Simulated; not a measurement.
Reactions of CH$_{3}$BrZn, SMILES `[CH3][Zn][Br]`.

Program: an electronic-structure code. Geometries: PBE0-D4/def2-TZVP. ΔE: electronic, gas phase. CCSD(T)/CBS is the MP2 limit (def2-TZVPP, def2-QZVPP) plus CCSD(T) − MP2 in def2-TZVPP, frozen cores. This one scheme is used for every species. DFT in def2-TZVPP. B3LYP here is the variant with VWN-RPA as its local correlation; programs differ in this. For Br outer-core shells are correlated without core-valence functions, which leaves a few kJ/mol of doubt a bond. Scalar relativity is left out up to krypton. One conformer a species, not always the lowest. Close contacts that the SMILES don't draw, and that count in the energies: Cl···Zn 2.90 Å in `[CH3][Zn][S][Si](Cl)(Cl)Cl`.

```csv
reaction,B2PLYP (eV),ωB97M-V (eV),B3LYP-D4 (eV),CCSD/CBS(def2) (eV),CCSD(T)/CBS(def2) (eV)
`[CH3][Zn][Br]` + `F[SiH]1CO1` → `[CH3][Zn][F]` + `Br[SiH]1CO1`,1.23,1.24,1.20,1.26,1.22
`[CH3][Zn][Br]` + `S[Si](Cl)(Cl)Cl` → `[CH3][Zn][S][Si](Cl)(Cl)Cl` + HBr,0.41,0.34,0.37,0.38,0.33
`[CH3][Zn][Br]` + H–F → `[CH3][Zn][F]` + HBr,0.70,0.75,0.70,0.81,0.80
`[CH3][Zn][Br]` + `CCBCN` → `[NH2][Zn][Br]` + `CCBCC`,-0.55,-0.50,-0.50,-0.59,-0.58
`[CH3][Zn][Br]` + `[SiH3]SS` → `CSS[SiH3]` + `[ZnH][Br]`,0.30,0.26,0.24,0.31,0.30
`[CH3][Zn][Br]` + NH₃ → `[CH3][Zn][NH2]` + HBr,1.48,1.51,1.49,1.56,1.52
```

Largest T1 diagnostic: 0.016, for `[CH3][Zn][F]`.

Wall-clock times of runs on species here: PBE0-D4/def2-TZVP vibrational analysis (14 runs), 1.2 s to 6.5 min each. They ran on 2 to 4 threads of various AMD EPYC, Arm Neoverse and Intel Xeon processors (where recorded), plus one NVIDIA H100 GPU for one of the runs. Some shared hosts and GPUs; development build.
